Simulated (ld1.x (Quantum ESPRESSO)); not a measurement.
# Pseudopotential generation for At (Z = 85): PAW, PBE, scalar-relativistic.

At (Z = 85), PAW, made with ld1.x (Quantum ESPRESSO) 7.5 (PBE, scalar-relativistic). Core [Xe] 4f14 5d10, reference 6s2 6p5. Waves: 6s (bound): rcut 1.50, rcutus 1.75 bohr; 6s channel at 1.65 Ry: rcut 1.50, rcutus 1.75 bohr; 6p (bound): rcut 2.40, rcutus 2.70 bohr; 6p channel at 0.4 Ry: rcut 2.40, rcutus 2.70 bohr; 6d channel at 0.05 Ry: rcut 1.95, rcutus 2.35 bohr; 6d channel at 1.8 Ry: rcut 1.95, rcutus 2.35 bohr. Local part: all-electron potential smoothed inside 1.55 bohr (lloc = -1). Core correction: Bessel-smoothed model core, default radius (core density twice the valence density). Augmentation charge: BESSEL, radius 1.20 bohr.

All-electron outer shells of the reference configuration (PBE, scalar-relativistic, ld1.x):

| shell | level (eV) | outermost node (bohr) | outermost maximum (bohr) |
| --- | --- | --- | --- |
| 5p | -116.83 | 0.46 | 0.82 |
| 5d | -39.62 | 0.49 | 0.97 |
| 6s | -19.37 | 0.93 | 1.70 |
| 6p | -6.67 | 1.07 | 2.19 |

Task: Is a potential produced?

Result: No. ld1.x (Quantum ESPRESSO) 7.5 stopped with "new_paw_hamiltonian: negative rho": the spherical valence density built from the smooth waves and the augmentation charge turned negative at some radius.

Time and hardware: the calculation behind this lasted 0.15 s of wall time on one thread (processor not recorded).
